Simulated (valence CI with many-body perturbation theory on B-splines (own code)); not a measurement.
**Forbidden lines of Bh³³⁺**

Level of theory: relativistic CI+MBPT: six valence electrons over a frozen Dirac-Fock core [Xe] 4f14, a basis of 7 s, 7 p, 8 d, 6 f, 4 g, 1 h functions for each j, with the one-electron correlation potential Σ1, the two-electron term Σ2, the three-electron term Σ3, Breit, model QED; selected CI, second order for the rest, scaled by the run's own slope (own B-spline code, finite nucleus).

The last digits are not significant, and no measured levels were compared; by estimate large intervals hold to a few tenths of a per cent, small ones and those within an open d or f shell to about a per cent. Not all symmetries were solved, so the list stops early. Among the levels kept, up to 460 cm⁻¹ of a level comes from second order outside the variational space, and about a tenth of that is noise between levels of different J, which matters for small intervals. Only levels of the ground parity were solved; by the run's estimate the other parity begins above the list, which can be wrong where configurations are misplaced.

Lines 1 to 9 of 9 in falling wavelength, among levels below 239330 cm⁻¹, chosen from the decays that carry over 1 % of a level's rate. Wavelengths and rates use the calculated energies. Electric multipoles are in the length gauge, E1 and E2 with the static RPA response of the core. Weak lines are less certain than strong ones. Lines between different terms over intervals too small for the method are left out, as are lines whose strength nearly cancels. The highest levels of a list are the least certain.

Levels are named by their leading jj configuration (3d3/2^4 stands for four electrons in 3d with j = 3/2), which in mixed levels can hold well under half, so a name can repeat and another be missing.

```json
{"λ vac (nm)": "582.2", "Upper": "(5d3/2^4 5d5/2^2) J=2", "Lower": "(5d3/2^4 5d5/2^2) J=4", "Type": "E2", "A (s⁻¹)": "3.90e-03", "Branch %": "100.0"}
{"λ vac (nm)": "226.4", "Upper": "(5d3/2^4 5d5/2^2) J=0", "Lower": "(5d3/2^4 5d5/2^2) J=2", "Type": "E2", "A (s⁻¹)": "1.68e+00", "Branch %": "100.0"}
{"λ vac (nm)": "61.22", "Upper": "(5d3/2^3 5d5/2^3) J=1", "Lower": "(5d3/2^4 5d5/2^2) J=0", "Type": "M1", "A (s⁻¹)": "3.41e+04", "Branch %": "12.0"}
{"λ vac (nm)": "50.91", "Upper": "(5d3/2^3 5d5/2^3) J=3", "Lower": "(5d3/2^4 5d5/2^2) J=2", "Type": "M1", "A (s⁻¹)": "6.67e+04", "Branch %": "27.0"}
{"λ vac (nm)": "48.19", "Upper": "(5d3/2^3 5d5/2^3) J=1", "Lower": "(5d3/2^4 5d5/2^2) J=2", "Type": "M1", "A (s⁻¹)": "2.50e+05", "Branch %": "88.0"}
{"λ vac (nm)": "46.82", "Upper": "(5d3/2^3 5d5/2^3) J=3", "Lower": "(5d3/2^4 5d5/2^2) J=4", "Type": "M1", "A (s⁻¹)": "1.80e+05", "Branch %": "72.8"}
{"λ vac (nm)": "46.14", "Upper": "(5d3/2^3 5d5/2^3) J=4", "Lower": "(5d3/2^4 5d5/2^2) J=4", "Type": "M1", "A (s⁻¹)": "2.21e+05", "Branch %": "100.0"}
{"λ vac (nm)": "42.17", "Upper": "(5d3/2^3 5d5/2^3) J=5", "Lower": "(5d3/2^4 5d5/2^2) J=4", "Type": "M1", "A (s⁻¹)": "4.97e+04", "Branch %": "98.9"}
{"λ vac (nm)": "42.17", "Upper": "(5d3/2^3 5d5/2^3) J=5", "Lower": "(5d3/2^4 5d5/2^2) J=4", "Type": "E2", "A (s⁻¹)": "5.12e+02", "Branch %": "1.0"}
```

The run behind this took 42 min (wall time) on one thread of Intel Xeon at 2.3 GHz. The host was shared, so the time is rough.
